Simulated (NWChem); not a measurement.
# GaNH$_{4}$F$_{2}$; SMILES of its parts N.[F][GaH][F]

```xyz
8

Ga    -0.2910    -0.0280     0.2906
H     -0.5730    -0.3293     1.7995
F     -0.6440     1.5812    -0.3809
F     -0.5124    -1.3015    -0.9317
N      1.7969     0.1388    -0.0818
H      2.4351     0.0175     0.7029
H      1.9284     1.0673    -0.4844
H      2.0027    -0.5600    -0.7965
```
Atoms are numbered in this order, from 1.

Level: B3LYP/6-31G* (spherical d) (NWChem), optimised geometry, unscaled harmonic frequencies. 

### Question
List the harmonic frequencies with IR intensities, and the thermochemistry.

### Answer
```json
[
 {"frequency (cm⁻¹)": "101", "IR intensity (km/mol)": "4.5"},
 {"frequency (cm⁻¹)": "138", "IR intensity (km/mol)": "0.5"},
 {"frequency (cm⁻¹)": "154", "IR intensity (km/mol)": "26.6"},
 {"frequency (cm⁻¹)": "204", "IR intensity (km/mol)": "15.7"},
 {"frequency (cm⁻¹)": "357", "IR intensity (km/mol)": "17.4"},
 {"frequency (cm⁻¹)": "529", "IR intensity (km/mol)": "71.5"},
 {"frequency (cm⁻¹)": "567", "IR intensity (km/mol)": "19.4"},
 {"frequency (cm⁻¹)": "641", "IR intensity (km/mol)": "8.0"},
 {"frequency (cm⁻¹)": "654", "IR intensity (km/mol)": "19.6"},
 {"frequency (cm⁻¹)": "660", "IR intensity (km/mol)": "116.5"},
 {"frequency (cm⁻¹)": "681", "IR intensity (km/mol)": "155.0"},
 {"frequency (cm⁻¹)": "1225", "IR intensity (km/mol)": "221.3"},
 {"frequency (cm⁻¹)": "1684", "IR intensity (km/mol)": "36.5"},
 {"frequency (cm⁻¹)": "1705", "IR intensity (km/mol)": "32.8"},
 {"frequency (cm⁻¹)": "1980", "IR intensity (km/mol)": "113.9"},
 {"frequency (cm⁻¹)": "3455", "IR intensity (km/mol)": "19.2"},
 {"frequency (cm⁻¹)": "3580", "IR intensity (km/mol)": "53.1"},
 {"frequency (cm⁻¹)": "3595", "IR intensity (km/mol)": "41.0"}
]
```

The zero-point energy is 31.3 kcal/mol and the thermal correction to the enthalpy at 298.15 K (with zero-point energy) is 36.1 kcal/mol. The heat capacity Cv is 21.3 cal/(mol K). The entropy at 298.15 K and 1 atm (symmetry number 1) is 81.0 cal/(mol K). The dipole moment is 5.84 D.

Rigid rotor and harmonic oscillator.
